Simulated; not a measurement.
Values are calculated unless marked as measured or tabulated.
Effect of the nuclear size on neutral bohrium, [Rn] 5f14 6d5 7s2. Level of theory: Dirac Kohn-Sham, LDA (Slater exchange, Perdew-Wang correlation), spin-unpolarised, spherical densities, finite nucleus; open shells fill j = l - 1/2 first; Fermi nuclear charge, rms radius 5.97 fm (a radial shooting solver on a logarithmic mesh with Libxc functionals). The rms radius is varied about that value; shifts are against it.

rms radius (fm)  total energy shift (eV)  density at nucleus (e/bohr^3)  1s1/2 shift (meV)  2s1/2 shift (meV)  6s1/2 shift (meV)  6p1/2 shift (meV)  7s1/2 shift (meV)  6d5/2 shift (meV)  7p1/2 (empty) shift (meV)
5.0534                              -464                      2.562e+07            -169000             -34000               -144              -11.2              -12.2               5.96                       1.45
5.4835                              -249                      2.396e+07             -90900             -18200              -77.0              -6.03              -6.52               3.20                      0.779
5.9733                                 0                      2.234e+07              0.000              0.000              0.000              0.000              0.000              0.000                      0.000
6.3735                               206                      2.118e+07              75300              15100               63.7               5.03               5.39              -2.65                     -0.644
7.389                                739                      1.875e+07             270000              54000                228               18.2               19.3              -9.51                      -2.30

Slopes of the eigenvalues against <r^2> in GHz/fm^2, as finite differences over the two radii next to the reference (eigenvalue slopes, not the field-shift constants of lines): 1s1/2 3810000, 2s1/2 762000, 6s1/2 3220, 6p1/2 253, 7s1/2 273, 6d5/2 -134, 7p1/2 (empty) -32.6.

Cost: 5 timed runs behind this took 0.22 to 0.24 s of wall time each (median 0.22 s), on one thread (processor not recorded).
